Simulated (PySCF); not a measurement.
Work out the structure from these simulated measurements.

Elements present: C, Ge, H, O and Si. Monoisotopic mass: 137.9556 u.

- 13C NMR: chemical shifts (computed TMS as zero) by class: 58.6 (1 C) ppm [GIAO KT3/pcSseg-2]
- UV, strongest line: among the 10 lowest singlet transitions: S6 at 7.64 eV (162 nm, f = 0.182) [TDDFT PBE0/def2-SVPD]
- XPS: Si2p3/2 107.1, C1s 292.4, O1s 538.0, Si1s 1846.9 eV [ΔSCF SCAN, pcX-2 on the ionised atom, pcseg-1 elsewhere, spin-free X2C, 2p3/2 from a spin–orbit splitting computed afterwards within the 2p shell]
- UV, first state: lowest singlet excitation: 6.61 eV (188 nm, f = 0.008) [TDDFT PBE0/def2-SVPD]
- Triplet: lowest triplet excitation (Tamm–Dancoff): 5.97 eV [TDA PBE0/def2-SVPD]
- Rotational structure: rotational constants A, B, C: 11.991, 1.251, 1.173 GHz [PBE0-D3(BJ)/def2-SVP]

Electronic properties: PySCF, gas phase, density fitting. Levels stand in brackets. The structure is a single PBE0-D3(BJ)/def2-SVP conformer in the gas phase; no vibrational or solvent corrections. The calculation (core ionisation apart) is non-relativistic and has no spin–orbit coupling, an omission that weighs most on germanium. NMR values are class means; diastereotopic atoms form classes of their own.

Task: Which formula fits the mass and the elements?

Result: CH8GeOSi (calculated 137.9556). No other formula that holds each of these elements comes within 0.0003 u with a fitting electron parity and a possible valence count.

Task: What is the compound? Reason from the data.

Result: Numbering: `[CH3:1][O:2][SiH2:3][GeH3:4]`. The one carbon: methoxy carbon [C1] (58.6 ppm). The core levels belong to: Si2p3/2 107.1 eV, oxygen-bound silicon [Si3]; C1s 292.4 eV, methoxy carbon [C1]; O1s 538.0 eV, silyl ether oxygen [O2]; Si1s 1846.9 eV, oxygen-bound silicon [Si3]. No core level of Ge was computed. By its constants the optimised geometry is an asymmetric top. Structure: `[SiH2](OC)[GeH3]`. Computed isomers that give other values at the same levels: `O[SiH2][CH2][GeH3]` (core binding energies: Si2p3/2 107.2, C1s 290.0, O1s 538.5, Si1s 1847.1 eV); `[CH3][GeH2][O][SiH3]` (core binding energies: Si2p3/2 107.2, C1s 290.5, O1s 537.2, Si1s 1847.1 eV); `C[O][GeH2][SiH3]` (core binding energies: Si2p3/2 106.7, C1s 292.0, O1s 537.4, Si1s 1846.4 eV). The assignments are read from this structure; whether some other isomer fits the data as well wasn't checked.

Conformer computed: `[CH3:1][O:2][SiH2:3][GeH3:4]`: C1–O2–Si3–Ge4 -178°.

Time and hardware: 7 timed runs behind this (inputs of 12 atoms) took 38 s to 3.2 min of wall time each (median 52 s), on one thread of AMD EPYC or Intel Xeon at 2.5 GHz (where recorded). For example: KT3/pcSseg-2 NMR shielding, 73 s; PBE0-D3(BJ)/def2-SVP geometry optimisation, 2.8 min; TDDFT PBE0/def2-SVPD, 3.2 min. This isn't a like-for-like benchmark. Some hosts were shared, so the times are rough.
